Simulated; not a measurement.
CH4FGaS (`FC[S][GaH2]`), 8 atoms. The species carries charge 0 and has multiplicity 1. Correlated methods include outer-core shells of Ga, which these sets cover unevenly. Scalar relativity is left out up to krypton. All runs use 4 threads of an Arm Neoverse V2 on a shared host. Correlated methods freeze the cores.

(1) Give the basis size and wall time and peak host memory of each of these runs. RHF-CCSD(T)/def2-TZVPP energy; RHF-MP2/def2-QZVPP energy; RKS BLYP-D4/def2-TZVPP energy; RKS PBE0-D4/def2-TZVP relaxation (25 steps); RKS PBE0-D4/def2-TZVP frequencies; RKS HSE06 (plane-wave form)-D4/def2-TZVPP energy; direct RPA on PBE orbitals/def2-TZVPP energy; RHF-CCSD(T)/def2-SVP energy; RKS ωB97X-V/def2-TZVPP energy; RKS PBE0-D4/def2-SVP energy; RKS ωB97M-V/def2-SVP energy; RKS PBE0-D4/def2-QZVPP energy. (Best estimate.)

## Answers

(1) The program gave: Other jobs shared the machine, so times are rough.

```
                                    level                    job  functions  wall time  peak host memory (GiB)
                     RKS PBE0-D4/def2-SVP                 energy         98     0.85 s                     0.2
                   RKS BLYP-D4/def2-TZVPP                 energy        208      1.2 s                    0.26
RKS HSE06 (plane-wave form)-D4/def2-TZVPP                 energy        208      2.1 s                    0.54
    direct RPA on PBE orbitals/def2-TZVPP                 energy        208      2.8 s                    0.41
                     RHF-CCSD(T)/def2-SVP                 energy         98      2.9 s                    0.38
                     RKS ωB97M-V/def2-SVP                 energy         98      3.5 s                     0.3
                   RKS ωB97X-V/def2-TZVPP                 energy        208      4.6 s                    0.63
                   RKS PBE0-D4/def2-QZVPP                 energy        393        5 s                     1.4
                       RHF-MP2/def2-QZVPP                 energy        393       11 s                     1.9
                    RKS PBE0-D4/def2-TZVP  relaxation (25 steps)        171       54 s                    0.46
                   RHF-CCSD(T)/def2-TZVPP                 energy        208       60 s                     2.8
                    RKS PBE0-D4/def2-TZVP            frequencies        171       73 s                    0.44
```
